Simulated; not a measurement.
Question: These are the eigenvalues of the occupied orbitals of an atom or ion with whole-number occupations (hartree). All-electron calculation, scalar-relativistic Kohn-Sham, PBEsol, spin-polarised, spherical densities, finite nucleus; Fermi nuclear charge, rms radius of each element as measured or else 0.836 A^(1/3) + 0.57 fm. Program: a radial shooting solver on a logarithmic mesh with Libxc functionals.

orbital  eigenvalue
1s down   -3869.265
1s up     -3869.264
2s up     -746.9573
2s down   -746.9435
2p up     -636.7273
2p down   -636.7155
3s up     -217.7780
3s down   -217.4802
3p up     -186.7470
3p down   -186.4374
3d up     -158.0020
3d down   -157.7618
4s up     -83.38499
4s down   -82.95906
4p up     -72.78396
4p down   -72.38451
4d up     -61.68880
4d down   -61.29276
4f up     -50.19359
4f down   -49.73979

Which element is it, and in what charge state? The configuration may be excited. Open shells, if any, are filled with parallel spins first.

Answer: Z = 88, radium, charge +34: Ra34+ in [Kr] 4d10 4f8. The list shows which subshells hold electrons but not how many an open one holds; the 1s level, -3869.3 hartree, gives Z - s = 88.0 by -(Z - s)^2/2, which with screening and relativity narrows Z to a few neighbours, and the depths of the outer levels then fix element, charge and occupations together.

Timing: the calculation behind this needed 0.22 s of wall time on one thread (processor not recorded).
